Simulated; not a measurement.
Reactions of C$_{3}$H$_{10}$BN (`CC(C)BN`).

Gas-phase electronic energies from the program, PBE0-D4/def2-TZVP geometries. CCSD(T)/CBS adds triple-zeta CCSD(T) − MP2 to the extrapolated MP2 energy (def2 sets, frozen cores). This one scheme is used for every species, atoms too. DFT in def2-TZVPP. Open shells (•) are unrestricted, without spin–orbit coupling. Spin–orbit coupling would lower the free atoms: a little for B, C. def2 core potentials past Kr. Bonds to Hf are less sure, by a few kJ/mol each and by 10 to 20 or more in all where they break to atoms, as the def2 sets lack core-valence functions. Each species was taken in one conformer, which may not be the lowest.

| reaction | r2SCAN-D4 (kJ/mol) |
| --- | --- |
| `CC(C)BN` + `N=CO` → `N=COBN` + `CCC` | -111 |
| `CC(C)BN` → `BN` + `C=CC` | 133 |
| `CC(C)BN` → B• + 3 C• + 10 H• + N• | 5840 |
| `CC(C)BN` + H₂ → `BN` + `CCC` | -27 |
| `CC(C)BN` + H₂ → `BC(C)C` + NH₃ | 129 |
| `CC(C)BN` + `OB(O)F` → `CC(C)OB(O)F` + `BN` | 55 |
| `CC(C)BN` + H₂S → `CC(C)BS` + NH₃ | 38 |
| `CC(C)BN` + `[NH2][Hf]([F])([Cl])[Cl]` → `CC(C)[NH][Hf]([F])([Cl])[Cl]` + `BN` | 47 |
| `CC(C)BN` + `[CH3][AlH][OH]` → `[CH3][AlH][O]BN` + `CCC` | -129 |
| `CC(C)BN` + CH₄ → `CBC(C)C` + NH₃ | 142 |

Problem. Give the CCSD(T)/CBS values in the same order. (Estimate.)

Solution. The calculation gave: -111, 127, 5820, -28, 123, 57, 40, 43, -124, 139 kJ/mol.

Largest T1 diagnostic: 0.014, for `[NH2][Hf]([F])([Cl])[Cl]`.

Wall-clock times of runs on species here: PBE0-D4/def2-TZVP vibrational analysis (17 runs), 0.15 s to 5.3 min each. They ran on 2 to 4 threads of various AMD EPYC, Arm Neoverse and Intel Xeon processors (where recorded), plus one NVIDIA H100 GPU for 2 of the runs. Some shared hosts and GPUs; development build.
